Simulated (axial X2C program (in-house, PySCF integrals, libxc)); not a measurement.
**Photoelectron levels of RgBr by EOM-IP-CCSD**

Computed with an axial X2C code built on PySCF integrals: two-component X2C with atomic mean-field Coulomb and Gaunt terms, Gaussian nuclei, basis Rg dyall-cv3z, Br dyall-cv3z with contracted cores.

R = 2.446 Å (1.045 times 2.341 Å, the PBE0 minimum at charge 0 for the lowest determinant).

Vertical ionisation energies of RgBr to the states of RgBr⁺:

```csv
Ω of RgBr⁺,vertical IE (eV),above lowest (cm⁻¹),ionised spinor,one-hole weight
3/2,10.094,0,"48% Br pπ, 38% Rg dπ, 8% Rg dδ",0.94
5/2,10.647,4462,100% Rg dδ,0.92
1/2,10.691,4816,"45% Br pπ, 21% Rg dπ, 12% Rg sσ",0.95
```

Task: Take the first Ω = 1/2 and Ω = 3/2 rows of π character: how far apart are they, and which lies lower?

Result: E(3/2) − E(1/2) = 0 − 4816 = -4816 cm⁻¹ at EOM-IP-CCSD: inverted, Ω = 3/2 lower. Splittings at this level can be off by ten to twenty per cent.

This point took 39 s on 1 thread of Arm Neoverse N1, on a shared host.

Reference electrons by ω block (each with its −ω partner): 1/2: 40, 3/2: 22, 5/2: 9, 7/2: 2. 18 electrons of RgBr correlated (inner shells frozen), 90 natural virtual spinors (a truncated set); levels can be off by some tenths of an eV. Roots sought by Ω: (1/2: 4, 3/2: 3, 5/2: 1); the list ends where they run out and leaves out roots under 60 % one-particle weight. The solver can skip a root, and states that need a further excitation, which the method places far too high, are missing though they may lie low or lowest. T1 of the reference 0.026 (Lee–Taylor). Number of frozen shells: Rg 6 s, 5 p, 3 d, 2 f; Br 3 s, 2 p, 1 d. Large amplitudes in the reference (orbital relaxation or multireference character) lower the reliability.
